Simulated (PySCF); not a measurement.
## Heteronuclear NMR

Numbering as in the mapped SMILES `[CH3:1][NH:2][Si@@H:3]([CH3:4])[c:5]1[cH:6][cH:7][cH:8][cH:9][n:10]1`. Each H is labelled by its parent atom.

[PySCF 2.14: structure optimised with GFN2-xTB; GIAO PBE0/pcSseg-1 shieldings; isolated molecule; a single conformation; non-relativistic Hamiltonian; rapidly exchanging positions averaged]

Problem. What are the ²⁹Si shifts?

Solution. 
```
atoms                  environment  σ (ppm)  δ (ppm)
  Si3  silicon bonded to 2 C, N, H    379.3    -31.8
```

Shieldings were converted by a linear fit to measured shifts: ²⁹Si (scatter 8.9 ppm rms, 25.8 ppm with the 6 outliers that the fit left out vs TMS, solution or neat liquid). A few per cent of atoms miss by over 2 rms, more outside the fitted compound classes.

On a 600 MHz spectrometer ²⁹Si resonates near 119.2 MHz, so 1 ppm is 119.2 Hz.

Problem. Predict the ¹⁵N NMR data.

Solution. 
```tsv
atoms	environment	σ (ppm)	δ (ppm)
N10	pyridine-type ring nitrogen	-101.9	-54.1
N2	nitrogen bonded to C, Si, H	257.1	-385.0
```

Shieldings were converted by a linear fit to measured shifts: ¹⁵N: δ = -148.07 − 0.921σ (rms 6.3 ppm, 71 shifts vs CH3NO2, solution or neat liquid). Occasional misses reach two or three times the rms, and more in compound classes unlike the fitted ones.

On a 400 MHz spectrometer ¹⁵N resonates near 40.5 MHz, so 1 ppm is 40.5 Hz.

The PBE0/pcSseg-1 NMR shielding run behind this (22 atoms in its input) took 61 s of wall time on one thread of Arm Neoverse V1, with a peak memory of 1.1 GiB. The host was shared with other jobs.
